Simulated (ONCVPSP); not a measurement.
## What one change does to a pseudopotential (polonium, ONCV)

```json
{"Element": "polonium", "Generator": "ONCVPSP 4.0.1", "Type": "optimised norm-conserving Vanderbilt (ONCV)", "Functional": "PBEsol", "Relativity": "scalar-relativistic", "Frozen core": "[Xe] 4f14", "Valence charge": "16", "Reference configuration": "5d10 6s1 6p5", "Partial waves": "6s: rc 1.75 bohr, ncon 4, nbas 8, qcut 2.9 1/bohr, 3 projectors, debl 3 Ha; 6p: rc 2.25 bohr, ncon 5, nbas 9, qcut 4 1/bohr, 2 projectors, debl 2.5 Ha; 5d: rc 1.45 bohr, ncon 4, nbas 9, qcut 13.2 1/bohr, 2 projectors, debl 0.4 Ha", "Local potential": "polynomial inside 1.30 bohr (lpopt 5, dvloc0 6 Ha)", "Core correction": "Teter function, fcfact 2.5, rcfact 1"}
```

In the d channel the program set the typed energies aside and used -1.278, 0.250 Ha.

Change: p: qcut 2.9.

Cutoffs: the cutoffs (Ha) at which the residual kinetic energy of the hardest occupied pseudo-wave falls to 1 and 0.1 mHa per electron; they do not see the model core or the augmentation charge, which bear on the density cutoff. Errors are all-electron minus pseudo energies relative to the spin-unpolarised reference configuration.

**Question.** Predict the effect on cutoff, ghosts and configuration errors.

**Answer.** The potential gets neither clearly harder nor softer (41 Ha and 54 Ha → 41 Ha and 54 Ha); both files keep a bound ghost (s); of the 4 tests that both files solve, the error grows in 0 and shrinks in 3 by more than 15 % and 0.3 meV (median size 19.9 → 15.5 meV).

| quantity | base | changed |
| --- | --- | --- |
| cutoff, loose | 41 Ha | 41 Ha |
| cutoff, tight | 54 Ha | 54 Ha |
| loose cutoff by channel | s 41 Ha, p 6.7 Ha, d 28 Ha | s 41 Ha, p 12 Ha, d 28 Ha |
| bound ghosts | s | s |
| GHOST(+) flags under 300 eV | p at 83.6 eV, s at 139.2 eV | p at 91.5 eV, s at 139.2 eV |
| error for 5d10 6s2 6p4, meV [ΔE -11.49 eV] | -2.9 | -0.4 |
| error for 5d10 6s2 6p3, meV [ΔE -2.24 eV] | -12 | -8.4 |
| error for 5d10 6s2 6p2, meV [ΔE 14.81 eV] | -28 | -23 |
| error for 5d10 6s2 6p1, meV [ΔE 40.37 eV] | -50 | -43 |
| s: phases at 1.77 bohr within 0.05 rad from the reference energy up to (Ha; the scan ends near 5) | to the end of the scan | to the end of the scan |
| p: phases at 2.28 bohr within 0.05 rad from the reference energy up to (Ha; the scan ends near 5) | 3.0 | 3.0 |
| d: phases at 1.47 bohr within 0.05 rad from the reference energy up to (Ha; the scan ends near 5) | to the end of the scan | to the end of the scan |
| rms error of d²Exc/dni dnj with the model core, mHa | 3.34 | 3.34 |

 A true bound ghost makes a file unfit for plane-wave use even where its test errors are small: the radial tests pick states by their node count and pass the ghost by.

The phases are scanned on a grid, which can step over a narrow ghost, so a range of agreement may be shorter than given.

Of two timed runs behind this, the shorter took 4.6 s of wall time and the longer 4.7 s, on one thread (processor not recorded).
